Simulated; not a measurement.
The numbers below are computed, except where a source is named.
Ionisation ladder of bohrium, from Bh to Bh15+. Each ion is in the ground configuration listed by NIST, and IE = E(next ion) - E(this ion). Code: a radial shooting solver on a logarithmic mesh with Libxc functionals. Model: non-relativistic Kohn-Sham, LDA (Slater exchange, Perdew-Wang correlation), spin-unpolarised, spherical densities, point nucleus; relativity is left out, which matters for an element this heavy.

| species | configuration | E (hartree) | IE, Delta-SCF (eV) | -e(HOMO) (eV) | HOMO | <r> HOMO (bohr) | IE, NIST (eV) | kind | error (eV) |
|---|---|---|---|---|---|---|---|---|---|
| Bh | [Rn] 5f14 6d5 7s2 | -36727.2932 | 11.935 | 4.663 | 7s | 3.70 | 7.7 | semi-emp. | +4.235 |
| Bh+ | [Rn] 5f14 6d4 7s2 | -36726.8546 | 14.732 | 11.497 | 7s | 3.30 | 17.5 | semi-emp. | -2.768 |
| Bh2+ | [Rn] 5f14 6d4 7s1 | -36726.3132 | 21.425 | 18.036 | 7s | 3.11 | 26.7 | semi-emp. | -5.275 |
| Bh3+ | [Rn] 5f14 6d4 | -36725.5258 | 38.372 | 32.595 | 6d | 1.85 | 37.3 | semi-emp. | +1.072 |
| Bh4+ | [Rn] 5f14 6d3 | -36724.1157 | 50.418 | 44.278 | 6d | 1.78 | 49.0 | semi-emp. | +1.418 |
| Bh5+ | [Rn] 5f14 6d2 | -36722.2629 | 63.116 | 56.666 | 6d | 1.72 | 62.1 | semi-emp. | +1.016 |
| Bh6+ | [Rn] 5f14 6d1 | -36719.9434 | 76.380 | 69.660 | 6d | 1.66 | 74.9 | semi-emp. | +1.480 |
| Bh7+ | [Rn] 5f14 | -36717.1365 | 149.97 | 120.05 | 6p | 1.35 | 134 | theory | +16.0 |
| Bh8+ | [Rn] 5f13 | -36711.6252 | 174.35 | 138.52 | 6p | 1.32 | 148 | theory | +26.3 |
| Bh9+ | [Rn] 5f12 | -36705.2181 | 199.55 | 157.61 | 6p | 1.29 | 178 | theory | +21.6 |
| Bh10+ | [Rn] 5f11 | -36697.8847 | 225.54 | 177.28 | 6p | 1.26 | 198 | theory | +27.5 |
| Bh11+ | [Rn] 5f10 | -36689.5961 | 252.28 | 197.50 | 6p | 1.23 | 228 | theory | +24.3 |
| Bh12+ | [Rn] 5f9 | -36680.3250 | 279.73 | 218.25 | 6p | 1.21 | 255 | theory | +24.7 |
| Bh13+ | [Rn] 5f8 | -36670.0451 | 307.87 | 239.51 | 6p | 1.19 | 281 | theory | +26.9 |
| Bh14+ | [Rn] 5f7 | -36658.7310 | 336.68 | 261.26 | 6p | 1.17 | 318 | theory | +18.7 |
| Bh15+ | [Rn] 5f6 | -36646.3583 | 366.12 | 283.49 | 6p | 1.15 | 337 | theory | +29.1 |

Reference values: NIST Atomic Spectra Database (exp. = measured, semi-emp. = semi-empirical, theory = theoretical value adopted there). The ionisation energy per charge of the ion left behind rises most, in proportion, at Bh7+ ([Rn] 5f14), from 10.911 to 18.746 eV. Against the entries that are not theoretical the mean signed error is +4.1 % and the largest +55.0 %. Relativity is left out here, which matters for elements this heavy. Spin polarisation and multiplet splitting are left out, so open shells lie too high by an amount that depends on their filling.

Beside tabulated values, note that spin-unpolarised runs miss the spin-polarisation part of the exchange energy of open shells.

Time and hardware: 17 timed runs behind this took 0.18 to 0.22 s of wall time each (median 0.19 s), on one thread (processor not recorded).
